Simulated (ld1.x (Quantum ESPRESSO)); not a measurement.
**Plane-wave convergence, TM potential for actinium (Ac)**

* Element: actinium
* Generator: ld1.x (Quantum ESPRESSO) 7.5
* Type: norm-conserving Troullier–Martins (Kleinman–Bylander form)
* Functional: BP86
* Relativity: scalar-relativistic
* Frozen core: [Rn]
* Valence charge: 3
* Reference configuration: 6d1 7s2 7p0
* Partial waves: 7s (bound): rc 3.00 bohr; 7p (bound, empty): rc 4.15 bohr; 5f channel at -0.1 Ry: rc 4.45 bohr; 6d (bound): rc 4.20 bohr
* Local potential: the d channel
* Core correction: a·sin(br)/r model core, default radius (core density twice the valence density)

The pseudo-atom Hamiltonian at the reference potential is diagonalised in spherical Bessel functions j_l(qr) that vanish at 20 bohr, with q² up to the cutoff. All-electron valence levels (Ry): 7s -0.2997, 7p -0.0926, 6d -0.1742.

Q: How do the lowest levels (Ry) of each channel move with the cutoff, and are there ghosts?

A:

```
cutoff (Ry)     s #1     s #2     p #1     f #1    f #2     d #1  Σ f·Δε (mRy)
          8  -0.5045  -0.2976  -0.0924   0.0849  0.1747  -0.1737           4.6
         10  -0.5078  -0.2981  -0.0925   0.0833  0.1481  -0.1742           3.1
         12  -0.5088  -0.2983  -0.0925   0.0667  0.0975  -0.1742           2.6
         15  -0.5116  -0.2989  -0.0925   0.0130  0.0893  -0.1742           1.4
         18  -0.5131  -0.2993  -0.0925   0.0019  0.0889  -0.1742           0.7
         21  -0.5131  -0.2993  -0.0925  -0.0008  0.0888  -0.1742           0.7
         25  -0.5134  -0.2994  -0.0925  -0.0012  0.0888  -0.1742           0.4
        400  -0.5140  -0.2996  -0.0925  -0.0013  0.0888  -0.1742           0.0
```

Result: ghost state, extra bound levels that the all-electron valence spectrum of the same l lacks: s at -7.0 eV (a true bound ghost makes a file unfit for plane-wave use); 10 mRy is reached at 8 Ry and 1 mRy at 18 Ry.

Run time: the run behind this took 4 s of wall time on one thread (processor not recorded).
